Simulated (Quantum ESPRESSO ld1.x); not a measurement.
Md16+, configuration [Hg] 5f5 (the NIST ground configuration).

Method: Dirac Kohn-Sham, relativistic LDA (MacDonald-Vosko exchange, VWN5 correlation), spin-unpolarised, spherical densities, point nucleus; open shells fill j = l - 1/2 first; computed with ld1.x of Quantum ESPRESSO 7.5.

Energy parts (eV):
| part | energy |
|---|---|
| total | -970496 |
| kinetic | 1262390 |
| electron-nucleus | -2549821 |
| Hartree | 329002 |
| exchange-correlation | -12067 |

Orbitals (lengths in bohr, moments of r in powers of bohr):
orbital  occ.  eigenvalue (eV)  <1/r>
1s1/2       2      -145339.358  147.2
2s1/2       2       -28438.511  38.01
2p1/2       2       -27494.519  37.75
2p3/2       4       -21432.761  25.32
3s1/2       2        -7631.216  13.63
3p1/2       2        -7207.145  13.49
3p3/2       4        -5773.733  10.18
3d3/2       4        -5137.775  10.09
3d5/2       6        -4863.166  9.492
4s1/2       2        -2279.624  5.851
4p1/2       2        -2084.255  5.725
4p3/2       4        -1691.781  4.586
4d3/2       4        -1391.859  4.421
4d5/2       6        -1322.191  4.210
4f5/2       6         -925.298  3.981
4f7/2       8         -905.672  3.902
5s1/2       2         -766.708  2.691
5p1/2       2         -684.997  2.578
5p3/2       4         -578.270  2.152
5d3/2       4         -458.739  1.965
5d5/2       6         -441.979  1.886
6s1/2       2         -335.849  1.320
5f5/2       5         -301.405  1.575
5f7/2       0         -297.889  1.549

The highest occupied level is 5f5/2 at -301.40 eV. For comparison, the ionisation energy in NIST's Atomic Spectra Database is 334 eV (theoretical). In exact Kohn-Sham theory the highest level is minus the ionisation energy, but local and semilocal functionals leave it too shallow, through self-interaction and a potential that decays too fast; potentials with the right tail come closer.

Beside tabulated values, note that spin-unpolarised runs miss the spin-polarisation part of the exchange energy of open shells.

The run behind this took 0.97 s on one thread of Intel Xeon at 2.6 GHz. The host was shared, so the time is rough.
